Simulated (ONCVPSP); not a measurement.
**Cutoff test, N, ONCV**

ONCVPSP 4.0.1 input, shortened (lines: element, Z, core and valence counts, functional; n l f; lmax; l rc ep ncon nbas qcut; lloc lpopt rc5 dvloc0; l nproj debl; icmod fcfact rcfact), PBE, scalar-relativistic:

```
  N 7.00    1    2        4      upf
    1    0    2.00
    2    0    2.00
    2    1    3.00
    1
    0    1.10    0.00    3    7    7.00
    1    1.90    0.00    3    8    8.20
    4    5    0.85    2.00
    0    2    3.90
    1    2    1.50
    1    0.15    0.00
```

Question: For each optimised wave give the share of its norm inside rc, the residual kinetic energy above qcut (Ha) and the cutoffs (Ha) for errors of 10, 1, 0.1 and 0.01 mHa per electron.

Answer:

```json
{"wave": "2s", "norm inside rc": "0.413", "residual KE": "3.0e-04", "10 mHa": "13.5", "1 mHa": "20.8", "0.1 mHa": "59.9", "0.01 mHa": "149.6"}
{"wave": "s projector 2", "norm inside rc": "0.075", "residual KE": "7.2e-04", "10 mHa": "15.4", "1 mHa": "23.3", "0.1 mHa": "47.0", "0.01 mHa": "124.4"}
{"wave": "2p", "norm inside rc": "0.753", "residual KE": "1.9e-08", "10 mHa": "14.7", "1 mHa": "19.6", "0.1 mHa": "23.6", "0.01 mHa": "26.9"}
{"wave": "p projector 2", "norm inside rc": "0.128", "residual KE": "1.3e-07", "10 mHa": "15.2", "1 mHa": "20.6", "0.1 mHa": "25.0", "0.01 mHa": "28.4"}
```

The occupied waves need 21 Ha and 60 Ha for 1 and 0.1 mHa. 1 of 4 tests not solved or not reliable.

Timing: the ONCVPSP run behind this needed 1.6 s on one thread (processor not recorded).
